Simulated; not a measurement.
**CH3AlFSi+: where a starting geometry ends**

The starting geometry of this gas-phase singlet was optimised with GFN2-xTB.

```yaml
atoms:
  - { symbol: C, position_ang: [0.4643, -0.1732, -0.9752] }
  - { symbol: Al, position_ang: [0.0792, 0.3983, 1.0024] }
  - { symbol: F, position_ang: [-1.4027, 1.0736, 1.1590] }
  - { symbol: Si, position_ang: [-1.2576, -0.2179, -1.6223] }
  - { symbol: H, position_ang: [1.0762, 0.2099, 2.1104] }
  - { symbol: H, position_ang: [1.0892, 0.5935, -1.4549] }
  - { symbol: H, position_ang: [1.0139, -1.1207, -1.0329] }
```

Q: Where would you expect an optimisation with r2SCAN-D4/def2-SVP to take it?

A: A new bond forms, giving a structure with F3 bridging Al2 and Si4, given below by its coordinates. Distances that change by over a tenth: Al2–F3 (1.64 → 1.83 Å). Contacts that close: F3–Si4 (3.07 → 1.91 Å).

The energy falls by 0.59 eV over 15 steps:

```tsv
step	E − E(last) (eV)
1	0.586
3	0.382
4	0.343
6	0.115
7	0.110
9	0.002
10	0.001
12	0.000
13	0.000
15	0.000
```

Final geometry (Å):

```xyz
7

C     0.4635   -0.2402   -0.8974
Al    0.4110    0.2737    0.9749
F    -1.2794    0.8352    0.5600
Si   -1.3710    0.0252   -1.1713
H     0.9296    0.4231    2.4340
H     0.9809    0.6049   -1.4168
H     0.9278   -1.1586   -1.2970
```

Frequencies at the end are all real (lowest 99 cm⁻¹). Run with an electronic-structure code, 26 s on 1 thread of Intel(R) Xeon(R) 6975P-C (Granite Rapids) (shared host).
